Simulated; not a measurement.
Species: Ho III. Configuration: [Xe] 4f11.

All-electron calculation, scalar-relativistic Kohn-Sham, SCAN, spin-unpolarised, spherical densities, finite nucleus; meta-GGA in the generalised Kohn-Sham scheme; Fermi nuclear charge, rms radius 5.2022 fm. Program: a radial shooting solver on a logarithmic mesh with Libxc functionals.

Energy parts (hartree):
part                       energy
total                 -12616.3898
kinetic                13642.7981
electron-nucleus      -30882.7827
Hartree                 4894.6742
exchange-correlation    -271.0793

Orbitals (lengths in bohr, moments of r in powers of bohr; <r^-3> diverges for s and p1/2; r(90%) holds 90 % of the orbital's charge):
| orbital | occ. | eigenvalue (hartree) | <r^-3> | r(90%) |
|---|---|---|---|---|
| 1s | 2 | -2042.555 | - | 0.0376 |
| 2s | 2 | -342.9406 | - | 0.136 |
| 2p | 6 | -303.7269 | 13550 | 0.127 |
| 3s | 2 | -77.36644 | - | 0.337 |
| 3p | 6 | -65.29833 | 2907 | 0.342 |
| 3d | 10 | -49.99020 | 386.2 | 0.323 |
| 4s | 2 | -15.85605 | - | 0.744 |
| 4p | 6 | -11.86619 | 648.9 | 0.800 |
| 4d | 10 | -6.46516 | 72.61 | 0.898 |
| 5s | 2 | -2.41194 | - | 1.84 |
| 5p | 6 | -1.48953 | 81.12 | 2.22 |
| 4f | 11 | -0.63054 | 9.774 | 1.47 |

The highest occupied level is 4f at -17.158 eV. The electron density at the nucleus is 8.47e+05 e/bohr^3 (large components only). The density falls to 0.001 e/bohr^3 at r = 3.35 bohr. Summed over all electrons, <r^2> = 37.56 bohr^2, which gives a Langevin (diamagnetic) susceptibility term of -29.7 x 10^-6 cm^3/mol.

The run behind this needed 0.17 s of wall time on one thread (processor not recorded).
